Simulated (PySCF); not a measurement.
**A survey of $^{15}$N NMR shifts**

One computed conformer, relativity neglected, gas phase, fast rotation and ring inversion assumed for equivalent nuclei. Shieldings: GIAO PBE0/pcSseg-1; GFN2-xTB structure; PySCF 2.14.

Shieldings were converted by a linear fit to measured shifts: $^{15}$N: δ = -148.07 − 0.921σ (rms 6.3 ppm, 71 shifts vs CH3NO2, solution or neat liquid). A few per cent of atoms miss by over 2 rms, more outside the fitted compound classes.

**Question.** Give the $^{15}$N shifts of `CC#C[Si@H](N)C(=O)C[SiH3]`, `C[C@H](N[SiH3])[SiH2]P`, `Cn1ccc(C=O)n1`, `CN([SiH3])C[SiH2]P`, `FC[Si@]1(C[SiH3])CCN1`.

**Answer.** 
```csv
compound,environment,δ (ppm)
CC#C[Si@H](N)C(=O)C[SiH3],"nitrogen bonded to Si, 2 H",-387.8
C[C@H](N[SiH3])[SiH2]P,"nitrogen bonded to C, Si, H",-364.7
[CH3:1][n:2]1[cH:3][cH:4][c:5]([CH:6]=[O:7])[n:8]1,N8: pyridine-type nitrogen of an azole,-55.1
[CH3:1][n:2]1[cH:3][cH:4][c:5]([CH:6]=[O:7])[n:8]1,N2: pyrrole-type ring nitrogen,-180.6
CN([SiH3])C[SiH2]P,"nitrogen bonded to 2 C, Si",-392.0
FC[Si@]1(C[SiH3])CCN1,"nitrogen bonded to C, Si, H, in a 4-membered ring",-355.5
```

Timing: 5 timed runs behind this (PBE0/pcSseg-1 NMR shielding; inputs of 14 to 20 atoms) needed 16 to 98 s of wall time each (median 66 s), on one thread of various Arm Neoverse and Intel Xeon processors (where recorded). Some hosts were shared with other jobs, which can slow a run.
